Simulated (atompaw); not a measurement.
## Pseudopotential generation for curium (Cm): PAW (atompaw), PBEsol, scalar-relativistic.

* Element: Cm (Z = 96)
* Generator: atompaw 4.2.0.5
* Type: PAW
* Functional: PBEsol
* Relativity: scalar-relativistic
* Frozen core: [Xe] 4f14 5d10 6s2
* Valence charge: 16
* Reference configuration: 5f7 6p6 6d1 7s2 7p0
* Partial waves: 7s (bound): rc 3.00 bohr; 7s channel at 4.95 Ry: rc 3.00 bohr; 6p (bound): rc 2.45 bohr; 7p (bound, empty): rc 2.50 bohr; 6d (bound): rc 3.00 bohr; 6d channel at 0.4 Ry: rc 3.00 bohr; 5f (bound): rc 1.05 bohr; 5f channel at 0.25 Ry: rc 1.05 bohr
* Local potential: bessel scheme, radius 1.95 bohr
* Core correction: smooth core density matched at 2.95 bohr
* Augmentation charge: besselshape compensation charge, radius 2.25 bohr; PAW radius 3.00 bohr; waves and projectors: modrrkj vanderbiltortho

All-electron outer shells of the reference configuration (PBEsol, scalar-relativistic, ld1.x):

| shell | level (eV) | outermost node (bohr) | outermost maximum (bohr) |
| --- | --- | --- | --- |
| 5d | -120.98 | 0.40 | 0.73 |
| 6s | -56.11 | 0.72 | 1.23 |
| 6p | -25.98 | 0.82 | 1.49 |
| 5f | -6.81 | 0.40 | 0.91 |
| 7s | -4.56 | 1.60 | 3.23 |
| 6d | -2.03 | 0.98 | 2.25 |
| 7p | -1.08 | 2.06 | 4.76 |

Task: Does the generator finish with these settings?

Result: No. atompaw 4.2.0.5 stopped with "atompaw: The overlap operator has at least one negative eigenvalue!": the overlap operator built from these waves and projectors is not positive definite.

Cost: the atompaw run behind this lasted 12 s of wall time on one thread (processor not recorded).
